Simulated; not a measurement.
Reactions of CH₆OSiZn (`[SiH3]O[CH2][ZnH]`).

Gas-phase electronic energies from the program, PBE0-D4/def2-TZVP geometries. CCSD(T)/CBS adds triple-zeta CCSD(T) − MP2 to the extrapolated MP2 energy (def2 sets, frozen cores). This one scheme is used for every species. DFT in def2-TZVPP. For Ge outer-core shells are correlated without core-valence functions, which leaves a few kJ/mol of doubt a bond. Scalar relativity is left out up to krypton. One conformer a species, not always the lowest.

| reaction | CCSD(T)/CBS(def2) (kcal/mol) |
| --- | --- |
| `[SiH3]O[CH2][ZnH]` + HCl → `Cl[CH2][ZnH]` + `O[SiH3]` | -10.7 |
| `[SiH3]O[CH2][ZnH]` + `C=C(C)F` → `C/C(F)=[CH]\[ZnH]` + `CO[SiH3]` | -8.0 |
| `[SiH3]O[CH2][ZnH]` + `OC(F)F` → `FC(F)[O][ZnH]` + `CO[SiH3]` | -26.7 |
| `[SiH3]O[CH2][ZnH]` + `BO` → `BOCO[SiH3]` + `[ZnH2]` | 5.1 |
| `[SiH3]O[CH2][ZnH]` + NH₃ → `NCO[SiH3]` + `[ZnH2]` | ? |
| `[SiH3]O[CH2][ZnH]` + `BN` → `BN[SiH3]` + `O[CH2][ZnH]` | 13.9 |
| `[SiH3]O[CH2][ZnH]` + `[OH][GeH]([F])[SH]` → `[OH][GeH]([F])[S][SiH3]` + `O[CH2][ZnH]` | 7.9 |
| `[SiH3]O[CH2][ZnH]` + `[BH2][AlH][OH]` → `[BH2][AlH][O][SiH3]` + `O[CH2][ZnH]` | -2.6 |
| `[SiH3]O[CH2][ZnH]` + `CC` → `C[CH2][ZnH]` + `CO[SiH3]` | ? |
| `[SiH3]O[CH2][ZnH]` + `C=C[SiH2]O` → `C=C[SiH2]O[SiH3]` + `O[CH2][ZnH]` | ? |

Question: Fill in the missing values. (Best estimate.)

Answer: the program gave: `[SiH3]O[CH2][ZnH]` + NH₃ → `NCO[SiH3]` + `[ZnH2]`: +3.1 kcal/mol; `[SiH3]O[CH2][ZnH]` + `CC` → `C[CH2][ZnH]` + `CO[SiH3]`: -0.3 kcal/mol; `[SiH3]O[CH2][ZnH]` + `C=C[SiH2]O` → `C=C[SiH2]O[SiH3]` + `O[CH2][ZnH]`: -2.4 kcal/mol.

Largest T1 diagnostic: 0.016, for `[ZnH2]`.

Wall times of runs on species here (2 to 13 atoms): PBE0-D4/def2-TZVPP single point (25 runs), 0.2 to 5.5 s each; PBE0-D4/def2-TZVP relaxation (25 runs), 0.65 s to 1.7 min each; CCSD(T)/def2-TZVPP single point (18 runs), 0.25 s to 7.1 min each; PBE0-D4/def2-TZVP vibrational analysis (23 runs), 1.5 s to 4 min each. They ran on 2 to 4 threads of various AMD EPYC and Arm Neoverse processors (where recorded). Some hosts were shared, so the times are rough. The program was a development build.
